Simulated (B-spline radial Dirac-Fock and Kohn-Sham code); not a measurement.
# X-ray lines that fill the 3p3/2 vacancy in Cf

System: atomic californium, configuration [Rn] 5f10 7s2.

The run's input, task.json:

```json
{"items": [{
  "Z": 98,
  "q": 0,
  "cfg": [[1, 0, 2], [2, 0, 2], [2, 1, 6], [3, 0, 2], [3, 1, 6], [3, 2, 10], [4, 0, 2], [4, 1, 6], [4, 2, 10], [4, 3, 14], [5, 0, 2], [5, 1, 6], [5, 2, 10], [5, 3, 10], [6, 0, 2], [6, 1, 6], [7, 0, 2]],
  "A": 251,
  "rrms": 5.8435,
  "do": ["binding", "quiet", "decay"],
  "holes": ["K", "L1", "L2", "L3", "M1", "M2", "M3", "M4", "M5", "N1", "N2", "N3", "N4", "N5", "N6", "N7"]
}]}
```

Launch: `python xray_run.py task.json out`

The computed values come from a B-spline atomic structure program: one-electron (LDA, Dirac) transition rates at Dirac-Fock energies.

```tsv
line	multipole	energy (eV)	width (meV)	share (%)
M3-M4	E1	640.0	0.183	0.0894
M3-M5	E1	876.8	4.57	2.23
M3-N1	E1	3305.1	32.3	15.8
M3-N2	E2	3496.1	0.119	0.0579
M3-N3	E2	3829.2	0.101	0.0494
M3-N4	E1	4130.1	14.9	7.28
M3-N5	E1	4189.9	110	53.7
M3-N6	E2	4587.9	0.311	0.152
M3-N7	E2	4603.7	1.85	0.902
M3-O1	E1	4704.3	8.57	4.18
M3-O4	E1	4984.8	3.49	1.70
M3-O5	E1	4997.3	26.4	12.9
M3-P1	E1	5066.2	1.71	0.836
M3-O7	E2	5124.3	0.112	0.0545
M3-Q1	E1	5125.1	0.202	0.0987
```

The listed lines hold 100.0 % of the radiative rate. The radiative width is 0.205 eV in the length form and 0.204 eV in the velocity form; the two differ because the transition energies are not eigenvalue differences of the potential that gave the orbitals.
